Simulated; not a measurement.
Reactions of C₂H₈SeSi (`C[Se]C[SiH3]`).

Gas-phase electronic energies from the program, PBE0-D4/def2-TZVP geometries. CCSD(T)/CBS adds triple-zeta CCSD(T) − MP2 to the extrapolated MP2 energy (def2 sets, frozen cores). This one scheme is used for every species. Functionals use def2-TZVPP. B3LYP here is the variant with VWN-RPA as its local correlation; programs differ in this. def2 core potentials past Kr. For Ga, Ge, In, Sc, Se outer-core shells are correlated without core-valence functions, which leaves a few kJ/mol of doubt a bond. Scalar relativity is left out up to krypton. Each species was taken in one conformer, which may not be the lowest.

| reaction | CCSD(T)/CBS(def2) (kJ/mol) |
| --- | --- |
| `C[Se]C[SiH3]` + `[CH3][GeH3]` → `[CH3][GeH2][Se]C` + `C[SiH3]` | ? |
| `C[Se]C[SiH3]` + `[OH][In]([OH])[SH]` → `[OH][In]([SH])[O][SiH3]` + dimethyl selenide | -108 |
| `C[Se]C[SiH3]` + `[NH2][Sc]([OH])[O][SiH3]` → `[NH2][Sc]([O][SiH3])[O][SiH3]` + dimethyl selenide | ? |
| `C[Se]C[SiH3]` + `[OH][GaH][SeH]` → `C[O][GaH][SeH]` + `[SiH3]C[SeH]` | 61 |
| `C[Se]C[SiH3]` + H₂ → `[SiH3]C[SeH]` + CH₄ | ? |
| `C[Se]C[SiH3]` + `NCSCO` → `OCSC[SiH3]` + `C[Se]CN` | -1 |
| `C[Se]C[SiH3]` + PH₃ → `C[Se]P` + `C[SiH3]` | -63 |
| `C[Se]C[SiH3]` + `C[Se][SiH]([Se]C)[Se]C` → `C[Se][Si]([Se]C)([Se]C)[Se]C` + `C[SiH3]` | -135 |
| `C[Se]C[SiH3]` → `CC[Se][SiH3]` | -65 |
| `C[Se]C[SiH3]` → `CC[SiH2][SeH]` | -106 |

**Question.** Fill in the missing values. (Estimate.)

**Answer.** The program gave: `C[Se]C[SiH3]` + `[CH3][GeH3]` → `[CH3][GeH2][Se]C` + `C[SiH3]`: -104.9 kJ/mol; `C[Se]C[SiH3]` + `[NH2][Sc]([OH])[O][SiH3]` → `[NH2][Sc]([O][SiH3])[O][SiH3]` + dimethyl selenide: -115.3 kJ/mol; `C[Se]C[SiH3]` + H₂ → `[SiH3]C[SeH]` + CH₄: -67.6 kJ/mol.

Largest T1 diagnostic: 0.016, for `[OH][In]([OH])[SH]`.

Wall times of runs on species here (2 to 21 atoms): PBE0-D4/def2-TZVPP single point (23 runs), 0.05 to 8.5 s each on 2 to 11 threads, plus one NVIDIA H100 GPU for 4 of the runs; PBE0-D4/def2-TZVP vibrational analysis (18 runs), 0.15 s to 7.1 min each on 2 to 4 threads, plus one NVIDIA H100 GPU for 2 of the runs. They ran on various AMD EPYC, Arm Neoverse and Intel Xeon processors (where recorded). Some hosts and some GPUs were shared with other jobs. The program was a development build.
